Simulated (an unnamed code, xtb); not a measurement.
One start relaxed at several levels (xtb for GFN2-xTB, else the unnamed code in def2-TZVP; the unnamed code runs restricted): CH8Si3 (intended: SMILES C1[SiH2][SiH2][SiH2]1), flat 2D drawing with 0.05 A of noise.

```xyz
12

C     -0.0043     1.1599    -1.0313
Si     1.4637    -0.2541    -0.4808
Si     0.0382    -1.0520     0.9548
Si    -1.5048     0.3477     0.3806
H     -0.8374     1.8223    -1.3460
H      0.6581     1.5733    -1.7374
H      2.3171     0.4148    -1.3998
H      2.3773    -1.2521     0.1189
H      1.1166    -1.9808     1.4216
H     -0.9240    -1.7225     1.8915
H     -2.3148    -0.2426     1.3630
H     -2.3856     1.1861    -0.1351
```
Charge 0, spin multiplicity 1.

Bonds are judged by distance (1.2 times the sum of covalent radii, 1.32 for bridging hydrogen, 1.5 where pieces are held stiffly; atoms across a flat four-ring of two O, N, S or halogen bridges, and doubly bridged s-block atoms, are not joined).

| level | first stationary point | lowering from it (kcal/mol) | final structure | point group | C–Si bonds (Å) | Si–Si bonds (Å) | C–H bonds (Å) | lowest mode (cm⁻¹) | rough cost (core-s, shared machine) |
|---|---|---|---|---|---|---|---|---|---|
| GFN2-xTB | very flat minimum (lowest mode 5 cm⁻¹; its symmetry is not resolved) | 0.0 | separated CH4Si + H4Si2 (closest contact Si···H 3.3 Å), C=[SiH2].[SiH2]=[SiH2] | C1 | 1.748 | 2.199 | 1.077 | 5 | - |
| PBE | minimum | 0.0 | same bonds | Cs | 1.911 | 2.361 | 1.098 to 1.102 | 105 | 600 |
| PBE0 | minimum | 0.0 | same bonds | Cs | [?] | [?] | [?] | [?] | 1000 |

Question: Estimate the withheld PBE0 entries.

Answer: 
- PBE0, C–Si bonds (Å): 1.899
- PBE0, Si–Si bonds (Å): 2.351
- PBE0, C–H bonds (Å): 1.091 to 1.096
- PBE0, lowest mode (cm⁻¹): 109

GFN2-xTB: Another start of this set ends 56.0 kcal/mol lower at this level (the intended structure, SMILES C1[SiH2][SiH2][SiH2]1; C2v).
GFN2-xTB: Distances between the pieces and their soft modes are only loosely converged.
